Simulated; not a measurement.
Reactions of CH₄NOSb, SMILES `O=C[NH][SbH2]`.

Isolated molecules relaxed with PBE0-D4/def2-TZVP; ΔE leaves out vibrations. CCSD(T)/CBS adds triple-zeta CCSD(T) − MP2 to the extrapolated MP2 energy (def2 sets, frozen cores). This one scheme is used for every species, atoms too. Open shells (•) are unrestricted, without spin–orbit coupling. Spin–orbit coupling would lower the free atoms: a little for C, O. def2 core potentials past Kr. Bonds to Ga, Sb, Te are less sure, by a few kJ/mol each and by 10 to 20 or more in all where they break to atoms, as the def2 sets lack core-valence functions. Scalar relativity is left out up to krypton. One conformer a species, not always the lowest.

(1) Order these by ΔE at CCSD(T)/CBS, lowest first. (Estimate.)
A. `O=C[NH][SbH2]` + `C#CO` → `C#C[O][SbH2]` + `NC=O`
B. `O=C[NH][SbH2]` + H₂Te → `[SbH2][TeH]` + `NC=O`
C. `O=C[NH][SbH2]` → C• + 4 H• + N• + O• + Sb•
D. `O=C[NH][SbH2]` + `CC[SiH3]` → `CC[SiH2][SbH2]` + `NC=O`
E. `O=C[NH][SbH2]` + `[OH][GaH2]` → `[GaH2][O][SbH2]` + `NC=O`
F. `O=C[NH][SbH2]` + `OC[SiH2]O` → `O=CO[SiH2]CO` + `[NH2][SbH2]`
G. `O=C[NH][SbH2]` + H–F → `O=CF` + `[NH2][SbH2]`
H. `O=C[NH][SbH2]` + `NC[SiH3]` → `N[CH]([SiH3])[SbH2]` + `NC=O`

Largest T1 diagnostic: 0.017, for `O=C[NH][SbH2]`.

## Answers

(1) B (-19.8 kcal/mol), D (-9.2 kcal/mol), A (-4.2 kcal/mol), E (-0.8 kcal/mol), H (+5.0 kcal/mol), F (+7.5 kcal/mol), G (+14.4 kcal/mol), C (+651.1 kcal/mol).

Wall times of runs on species here (2 to 13 atoms): PBE0-D4/def2-TZVP relaxation (17 runs), 0.76 s to 2 min each; PBE0-D4/def2-TZVP vibrational analysis (14 runs), 1.2 s to 2.7 min each. They ran on 2 to 4 threads of various AMD EPYC, Arm Neoverse and Intel Xeon processors (where recorded). Some hosts were shared, so the times are rough. The program was a development build.
